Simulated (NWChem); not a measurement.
System: C$_{2}$H$_{5}$NOSi; SMILES O1[SiH2]N=C1C

```xyz
10

C      0.0045     2.1904    -0.0002
C      0.1045     0.7017     0.0013
N      1.1542    -0.0529     0.0085
Si    -0.0222    -1.3755    -0.0006
O     -1.0999    -0.0131    -0.0072
H     -0.5666     2.5257     0.8726
H      1.0029     2.6304     0.0164
H     -0.5361     2.5255    -0.8923
H     -0.1221    -2.2111    -1.2211
H     -0.1402    -2.2132     1.2169
```
Atoms are numbered in this order, from 1.

Structure relaxed at the B3LYP/6-31G* (spherical d) level. B3LYP is NWChem's, with the RPA form of VWN correlation.

Q: Give the principal values of the shielding tensors (ppm) of C1, C2, N3, Si4, O5 from B3LYP/6-31G* (spherical d), GIAO (NWChem), with their diamagnetic and paramagnetic parts as GIAO splits them.

A: 
```
atom     σ11    σ22    σ33  isotropic  diamagnetic  paramagnetic
----  ------  -----  -----  ---------  -----------  ------------
C1     151.0  162.7  194.4      169.4        252.6         -83.2
C2     -87.7   53.5   71.7       12.5        250.5        -238.0
N3    -136.9  -13.3  164.6        4.8        319.3        -314.5
Si4    329.8  351.0  440.4      373.7        881.5        -507.8
O5     -12.2  194.7  217.8      133.4        390.3        -256.9
```
